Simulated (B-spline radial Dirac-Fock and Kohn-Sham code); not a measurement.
Magnetic form factor of the 3d shell of Pu⁷³⁺

System: plutonium as Pu⁷³⁺ in the configuration [Ar] 3d3.

Method: configuration-average Dirac-Fock orbitals. Computed with a radial B-spline solver. ⟨j_K⟩ is the integral of the 3d radial density with the spherical Bessel function j_K(4πsr), s = sin θ/λ.

| s (Å⁻¹) | ⟨j0⟩ | ⟨j2⟩ | ⟨j4⟩ |
| --- | --- | --- | --- |
| 0 | 1.0000 | 0.0000 | 0.0000 |
| 0.05 | 0.9997 | 0.0001 | 0.0000 |
| 0.1 | 0.9987 | 0.0005 | 0.0000 |
| 0.15 | 0.9970 | 0.0012 | 0.0000 |
| 0.2 | 0.9947 | 0.0021 | 0.0000 |
| 0.25 | 0.9917 | 0.0033 | 0.0000 |
| 0.3 | 0.9881 | 0.0047 | 0.0000 |
| 0.35 | 0.9839 | 0.0064 | 0.0000 |
| 0.4 | 0.9790 | 0.0084 | 0.0000 |
| 0.45 | 0.9735 | 0.0106 | 0.0000 |
| 0.5 | 0.9673 | 0.0130 | 0.0001 |
| 0.6 | 0.9533 | 0.0185 | 0.0001 |
| 0.7 | 0.9370 | 0.0249 | 0.0003 |
| 0.8 | 0.9185 | 0.0320 | 0.0004 |
| 0.9 | 0.8980 | 0.0399 | 0.0007 |
| 1 | 0.8756 | 0.0484 | 0.0010 |
| 1.1 | 0.8515 | 0.0574 | 0.0015 |
| 1.2 | 0.8259 | 0.0668 | 0.0020 |
| 1.4 | 0.7706 | 0.0867 | 0.0036 |
| 1.6 | 0.7114 | 0.1072 | 0.0059 |

Radial moments of the shell: ⟨r²⟩ = 0.01802, ⟨r⁴⟩ = 0.0005416, ⟨r⁶⟩ = 2.445e-05 in powers of bohr.
